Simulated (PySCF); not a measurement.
C$_{2}$H$_{6}$Se, charge +2, singlet, geometry from GFN2-xTB of the parent state (a state made from the parent by changing its charge); HF/STO-3G (PySCF).

The PySCF input:
```python
from pyscf import gto, scf

mol = gto.Mole()
mol.atom = '''
    C     1.43646973   -0.33192309    0.77233591
    Se    0.01776368    0.16430934   -0.42584659
    C    -1.49741081   -0.23176581    0.68859745
    H     1.39335021   -1.40350688    0.97191605
    H     2.39274490   -0.08971693    0.31358720
    H     1.33371012    0.20249750    1.71688143
    H    -1.44849712   -1.26424698    1.03489391
    H    -2.41075515   -0.07687321    0.11817061
    H    -1.49887155    0.42746234    1.55773464
'''
mol.basis = 'sto-3g'
mol.charge = 2
mol.verbose = 4
mol.build()

mf = scf.RHF(mol)
mf.kernel()
```

The log (banner, timings and long lists left out):

```
PySCF version 2.14.0

[INPUT] verbose = 4
[INPUT] num. atoms = 9
[INPUT] num. electrons = 50
[INPUT] charge = 2
[INPUT] spin (= nelec alpha-beta = 2S) = 0
[INPUT] symmetry False subgroup None
[INPUT] Mole.unit = angstrom
[INPUT] Symbol           X                Y                Z      unit          X                Y                Z       unit  Magmom
[INPUT]  1 C      1.436469730000  -0.331923090000   0.772335910000 AA    2.714534375928  -0.627243734519   1.459503346067 Bohr   0.0
[INPUT]  2 Se     0.017763680000   0.164309340000  -0.425846590000 AA    0.033568490164   0.310499652308  -0.804733426180 Bohr   0.0
[INPUT]  3 C     -1.497410810000  -0.231765810000   0.688597450000 AA   -2.829696326863  -0.437973905938   1.301260590574 Bohr   0.0
[INPUT]  4 H      1.393350210000  -1.403506880000   0.971916050000 AA    2.633050292505  -2.652243617143   1.836655150569 Bohr   0.0
[INPUT]  5 H      2.392744900000  -0.089716930000   0.313587200000 AA    4.521632546950  -0.169540426437   0.592593924169 Bohr   0.0
[INPUT]  6 H      1.333710120000   0.202497500000   1.716881430000 AA    2.520346856361   0.382664815909   3.244435691052 Bohr   0.0
[INPUT]  7 H     -1.448497120000  -1.264246980000   1.034893910000 AA   -2.737262849021  -2.389080546008   1.955666057880 Bohr   0.0
[INPUT]  8 H     -2.410755150000  -0.076873210000   0.118170610000 AA   -4.555666986885  -0.145269313216   0.223310088873 Bohr   0.0
[INPUT]  9 H     -1.498871550000   0.427462340000   1.557734640000 AA   -2.832456725402   0.807786751166   2.943691844348 Bohr   0.0

nuclear repulsion = 188.167032016226
number of shells = 20
number of NR pGTOs = 102
number of NR cGTOs = 34
basis = sto-3g
ecp = {}

******** <class 'pyscf.scf.hf.RHF'> ********
method = RHF
initial guess = minao
damping factor = 0
level_shift factor = 0
DIIS = <class 'pyscf.scf.diis.CDIIS'>
diis_start_cycle = 1
diis_space = 8
diis_damp = 0
SCF conv_tol = 1e-09
SCF conv_tol_grad = None
SCF max_cycles = 50
direct_scf = True
direct_scf_tol = 1e-13
Set gradient conv threshold to 3.16228e-05
Initial guess from minao.
init E= -2448.56600260155
  HOMO = -0.508859837721771  LUMO = -0.414442352906069  gap/eV = 2.56923
cycle= 1 E= -2450.95508976032  delta_E= -2.39  |g|= 0.435  |ddm|= 3.41
  HOMO = -0.901386956849659  LUMO = -0.558975420252921  gap/eV = 9.31749
cycle= 2 E= -2451.02938155823  delta_E= -0.0743  |g|= 0.196  |ddm|= 0.854
  HOMO = -0.929319637805184  LUMO = -0.581751319357233  gap/eV = 9.45782
cycle= 3 E= -2451.04451157234  delta_E= -0.0151  |g|= 0.0465  |ddm|= 0.295
  HOMO = -0.932926679152139  LUMO = -0.573905673598383  gap/eV = 9.76946
cycle= 4 E= -2451.04737378938  delta_E= -0.00286  |g|= 0.0135  |ddm|= 0.163
  HOMO = -0.930032229895809  LUMO = -0.57084601186176  gap/eV = 9.77395
cycle= 5 E= -2451.04769146643  delta_E= -0.000318  |g|= 0.003  |ddm|= 0.0599
  HOMO = -0.93083128942214  LUMO = -0.571507666049743  gap/eV = 9.77769
cycle= 6 E= -2451.04770433407  delta_E= -1.29e-05  |g|= 0.000259  |ddm|= 0.0144
  HOMO = -0.930732144676094  LUMO = -0.571353068250173  gap/eV = 9.77920
cycle= 7 E= -2451.04770437893  delta_E= -4.49e-08  |g|= 3.69e-05  |ddm|= 0.000701
  HOMO = -0.930729532667178  LUMO = -0.571357172104765  gap/eV = 9.77902
cycle= 8 E= -2451.04770438101  delta_E= -2.08e-09  |g|= 1.67e-05  |ddm|= 0.000134
  HOMO = -0.930730014628995  LUMO = -0.571358035224544  gap/eV = 9.77901
cycle= 9 E= -2451.04770438184  delta_E= -8.24e-10  |g|= 7.07e-06  |ddm|= 0.000105
  HOMO = -0.930729699562894  LUMO = -0.571357638648293  gap/eV = 9.77901
Extra cycle  E= -2451.04770438193  delta_E= -8.82e-11  |g|= 4.89e-06  |ddm|= 2.26e-05
converged SCF energy = -2451.04770438193
```
